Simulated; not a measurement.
Consider the redistribution: `FB(F)[SeH]` + `C=[N][SnH3]` → `C=NB(F)F` + `[SeH][SnH3]`.

Gas-phase electronic energies from the program, PBE0-D4/def2-TZVP geometries. CCSD(T)/CBS is the MP2 limit (def2-TZVPP, def2-QZVPP) plus CCSD(T) − MP2 in def2-TZVPP, frozen cores. DFT in def2-TZVPP. B3LYP here is the variant with VWN-RPA as its local correlation; programs differ in this. HSE06 is defined as in plane-wave codes. def2 core potentials past Kr. For Se, Sn outer-core shells are correlated without core-valence functions, which leaves a few kJ/mol of doubt a bond. Scalar relativity is left out up to krypton. Each species was taken in one conformer, which may not be the lowest.

Task: Is it downhill or uphill in electronic energy at CCSD(T)/CBS, and by how much? (Best estimate.)

Result: the program gave: Downhill: ΔE = -96.7 kJ/mol.

Task: What do these levels give: PBE0-D4, B3LYP-D4, r2SCANh-D4, r2SCAN0-D4, HSE06-D4, BHLYP-D4, B3LYP, CAM-B3LYP, LC-ωPBE, HF/def2-SVP, MP2/def2-TZVPP, CCSD(T)/def2-TZVPP? (Best estimate.)

Result: the program gave: PBE0-D4 -104.0, B3LYP-D4 -104.3, r2SCANh-D4 -102.5, r2SCAN0-D4 -106.4, HSE06-D4 -104.3, BHLYP-D4 -112.2, B3LYP -106.6, CAM-B3LYP -106.1, LC-ωPBE -101.9, HF/def2-SVP -132.2, MP2/def2-TZVPP -89.3, CCSD(T)/def2-TZVPP -90.2 kJ/mol.

Largest T1 diagnostic among the species: 0.014.

From BLYP to BHLYP (50 % exact exchange), in def2-TZVPP and without D4, ΔE moves by −12.2 kJ/mol. In def2-TZVPP, CCSD(T) changes the Hartree–Fock value by +28.0 kJ/mol (the triples alone add +4.9 kJ/mol) and MP2 changes it by +28.9 kJ/mol.

Wall-clock times of runs on species here (5 to 8 atoms): HSE06-D4/def2-TZVPP single point (2 runs), 1.4 to 1.8 s each; B3LYP-D4/def2-TZVPP single point (4 runs), 1.8 to 4.4 s each; r2SCANh-D4/def2-TZVPP single point (4 runs), 2 to 5.5 s each; PBE0-D4/def2-TZVP vibrational analysis (4 runs), 37 s to 1.8 min each. They ran on 2 threads of Arm Neoverse V1 or Arm Neoverse V2 (where recorded). Some hosts were shared, so the times are rough. The program was a development build.
